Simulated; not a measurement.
All-electron atom: the rhenium ion Re3+ in [Xe] 4f14 5d4.

Method: scalar-relativistic Kohn-Sham, SCAN, spin-polarised, spherical densities, finite nucleus; open shells are filled with parallel spins first (spin-orbit coupling, left out, can overturn this in heavy ions); meta-GGA in the generalised Kohn-Sham scheme; Fermi nuclear charge, rms radius 5.3698 fm; computed with a radial shooting solver on a logarithmic mesh with Libxc functionals.

Energy parts (hartree):
total: -16690.1298
kinetic: 18438.2076
electron-nucleus: -41231.0802
Hartree: 6433.7561
exchange-correlation: -331.0133

Orbitals (lengths in bohr, moments of r in powers of bohr):
orbital  occ.  eigenvalue (hartree)      <r>
1s up       1             -2637.068  0.01804
1s down     1             -2637.068  0.01804
2s up       1             -459.1124  0.07618
2s down     1             -459.1062  0.07618
2p up       3             -400.6986  0.06834
2p down     3             -400.6926  0.06834
3s up       1             -107.5675   0.1972
3s down     1             -107.5658   0.1972
3p up       3             -90.23566   0.1978
3p down     3             -90.23334   0.1978
3d up       5             -70.55060   0.1794
3d down     5             -70.54529   0.1794
4s up       1             -23.52607   0.4404
4s down     1             -23.51483   0.4404
4p up       3             -17.81471   0.4682
4p down     3             -17.80388   0.4681
4d up       5             -10.62363   0.5001
4d down     5             -10.61052   0.4997
5s up       1              -4.32742    1.039
5s down     1              -4.23092    1.030
5p up       3              -2.90271    1.201
5p down     3              -2.78311    1.187
4f up       7              -2.67722   0.5816
4f down     7              -2.65524   0.5767
5d up       4              -1.26850    1.662

The highest occupied level is 5d up at -34.518 eV. The spin density at the nucleus is -19.42 e/bohr^3 (1s -0.34, 2s -0.57, 3s 0.28, 4s 2.63, 5s -21.42). The density falls to 0.001 e/bohr^3 at r = 3.38 bohr. Summed over all electrons, <r^2> = 36.25 bohr^2, which gives a Langevin (diamagnetic) susceptibility term of -28.7 x 10^-6 cm^3/mol.

Empty levels of this run are not shown, since the potential may be unsettled where no density lies.

Cost: the calculation behind this took 0.21 s (wall time) on one thread (processor not recorded).
